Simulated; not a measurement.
The numbers below are computed, except where a source is named.
Ionisation ladder of iodine, from I XXIII to I XLIV. Each ion is in the ground configuration listed by NIST, and IE = E(next ion) - E(this ion). Code: a radial shooting solver on a logarithmic mesh with Libxc functionals. Model: Dirac Kohn-Sham, exchange-only PBE, spin-unpolarised, spherical densities, finite nucleus; open shells fill j = l - 1/2 first; Fermi nuclear charge, rms radius 4.75 fm.

species	configuration	E (hartree)	IE, Delta-SCF (eV)	-e(HOMO) (eV)	HOMO	<r> HOMO (bohr)	IE, NIST (eV)	kind	error (eV)
I XXIII	[Ar] 3d10 4s2 4p1	-6901.71757	684.01	666.94	4p1/2	0.663	683	theory	+1.0
I XXIV	[Ar] 3d10 4s2	-6876.58066	768.28	750.85	4s1/2	0.650	762	theory	+6.3
I XXV	[Ar] 3d10 4s1	-6848.34678	803.57	785.82	4s1/2	0.644	800.8	semi-emp.	+2.8
I XXVI	[Ar] 3d10	-6818.81618	1395.8	1356.7	3d5/2	0.281	1397	theory	-1.2
I XXVII	[Ar] 3d9	-6767.52152	1475.0	1435.1	3d5/2	0.277	1472	theory	+3.0
I XXVIII	[Ar] 3d8	-6713.31674	1555.7	1515.1	3d5/2	0.274	1553	theory	+2.7
I XXIX	[Ar] 3d7	-6656.14502	1638.0	1596.6	3d5/2	0.270	1639	theory	-1.0
I XXX	[Ar] 3d6	-6595.95029	1721.7	1679.6	3d5/2	0.267	1720	theory	+1.7
I XXXI	[Ar] 3d5	-6532.67728	1807.0	1764.1	3d5/2	0.264	1812	theory	-5.0
I XXXII	[Ar] 3d4	-6466.27159	1909.2	1865.2	3d3/2	0.258	1911	theory	-1.8
I XXXIII	[Ar] 3d3	-6396.11053	1998.2	1953.4	3d3/2	0.255	1999	theory	-0.8
I XXXIV	[Ar] 3d2	-6322.67811	2088.6	2043.2	3d3/2	0.252	2093	theory	-4.4
I XXXV	[Ar] 3d1	-6245.92204	2180.5	2134.3	3d3/2	0.249	2181	theory	-0.5
I XXXVI	[Ar]	-6165.79141	2433.5	2392.7	3p3/2	0.282	2431	theory	+2.5
I XXXVII	[Ne] 3s2 3p5	-6076.36352	2515.3	2474.3	3p3/2	0.280	2510	theory	+5.3
I XXXVIII	[Ne] 3s2 3p4	-5983.92696	2597.8	2556.5	3p3/2	0.278	2598	theory	-0.2
I XXXIX	[Ne] 3s2 3p3	-5888.46048	2680.7	2639.2	3p3/2	0.276	2680	theory	+0.7
I XL	[Ne] 3s2 3p2	-5789.94634	2842.5	2799.5	3p1/2	0.266	2836	theory	+6.5
I XLI	[Ne] 3s2 3p1	-5685.48474	2928.7	2885.6	3p1/2	0.264	2926	theory	+2.7
I XLII	[Ne] 3s2	-5577.85647	3108.7	3068.3	3s1/2	0.277	3096	theory	+12.7
I XLIII	[Ne] 3s1	-5463.61522	3189.8	3149.0	3s1/2	0.275	3185.5	semi-emp.	+4.3
I XLIV	[Ne]	-5346.39361	7348.7	7234.5	2p3/2	0.102	7337	theory	+11.7

Reference values: NIST Atomic Spectra Database (exp. = measured, semi-emp. = semi-empirical, theory = theoretical value adopted there). The ionisation energy per charge of the ion left behind rises most, in proportion, at I XLIV ([Ne]), from 74.181 to 167.02 eV. Spin polarisation and multiplet splitting are left out, so open shells lie too high by an amount that depends on their filling.

Beside tabulated values, note that spin-unpolarised runs miss the spin-polarisation part of the exchange energy of open shells.

Timing: 23 timed runs behind this took 0.04 to 0.1 s of wall time each (median 0.07 s), on one thread (processor not recorded).
